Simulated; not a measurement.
Reactions of `C#[C][Al]([NH2])[F]`.

Program: an electronic-structure code. Geometries: PBE0-D4/def2-TZVP. ΔE: electronic, gas phase. CCSD(T)/CBS is the MP2 limit (def2-TZVPP, def2-QZVPP) plus CCSD(T) − MP2 in def2-TZVPP, frozen cores. This one scheme is used for every species. Functionals use def2-TZVPP. Elements past krypton have def2 core potentials. For Ga, Nb, Sn, Ta, Te outer-core shells are correlated without core-valence functions, which leaves a few kJ/mol of doubt a bond. Scalar relativity is left out up to krypton. One conformer a species, not always the lowest.

| reaction | ωB97X-V (kJ/mol) | PBE-D4 (kJ/mol) | r2SCAN-D4 (kJ/mol) | CCSD/CBS(def2) (kJ/mol) | CCSD(T)/CBS(def2) (kJ/mol) |
| --- | --- | --- | --- | --- | --- |
| `C#[C][Al]([NH2])[F]` + `C[CH2][AlH][O][SiH3]` → `[NH2][Al]([F])[O][SiH3]` + `C#[C][AlH][CH2]C` | 8 | 10 | 7 | 6 | 7 |
| `C#[C][Al]([NH2])[F]` + `[SH][GaH][SH]` → `C#[C][AlH][F]` + `[NH2][Ga]([SH])[SH]` | 61 | 65 | 68 | 61 | 60 |
| `C#[C][Al]([NH2])[F]` + `[S]=[Nb]([Cl])([Cl])[Cl]` → `C#[C][Al]([F])[Cl]` + `[NH2][Nb](=[S])([Cl])[Cl]` | -16 | -9 | -10 | -15 | -12 |
| `C#[C][Al]([NH2])[F]` + `Cl[SiH]1C[SiH2]1` → `C#[C][AlH][NH2]` + `F[Si]1(Cl)C[SiH2]1` | 55 | 55 | 57 | 60 | 60 |
| `C#[C][Al]([NH2])[F]` + H₂O → `[NH2][Al]([OH])[F]` + acetylene | -67 | -59 | -65 | -66 | -64 |
| `C#[C][Al]([NH2])[F]` + `CO[SiH2]N` → `N[SiH2][Al]([NH2])[F]` + `C#COC` | 244 | 214 | 246 | 266 | 263 |
| `C#[C][Al]([NH2])[F]` + `[NH2][Sn]([Cl])([Cl])[Cl]` → `C#[C][Al]([NH2])[NH2]` + `[F][Sn]([Cl])([Cl])[Cl]` | 58 | 57 | 58 | 64 | 64 |
| `C#[C][Al]([NH2])[F]` + `[CH3][Ta](=[S])([Cl])[Cl]` → `C#[C][Al]([CH3])[F]` + `[NH2][Ta](=[S])([Cl])[Cl]` | -25 | -29 | -23 | -18 | -20 |
| `C#[C][Al]([NH2])[F]` + H₂Te → `[NH2][Al]([F])[TeH]` + acetylene | -46 | -50 | -47 | -51 | -51 |
| `C#[C][Al]([NH2])[F]` + `CC[Si](F)(F)F` → `C[CH2][Al]([NH2])[F]` + `C#C[Si](F)(F)F` | 46 | 40 | 44 | 45 | 44 |

Largest T1 diagnostic: 0.023, for `[NH2][Nb](=[S])([Cl])[Cl]`.

Wall-clock times of runs on species here (3 to 14 atoms): PBE-D4/def2-TZVPP single point (30 runs), 0.25 to 6.5 s each on 2 to 4 threads; wB97X-V/def2-TZVPP single point (30 runs), 0.5 to 23 s each on 2 to 4 threads; MP2/def2-QZVPP single point (24 runs), 9 to 32 s each on 2 to 4 threads, plus one NVIDIA H100 GPU for one of the runs; PBE0-D4/def2-TZVP vibrational analysis (26 runs), 0.8 s to 8.9 min each on 2 to 4 threads. They ran on various AMD EPYC, Arm Neoverse and Intel Xeon processors (where recorded). Some hosts and some GPUs were shared, and the program was a development build.
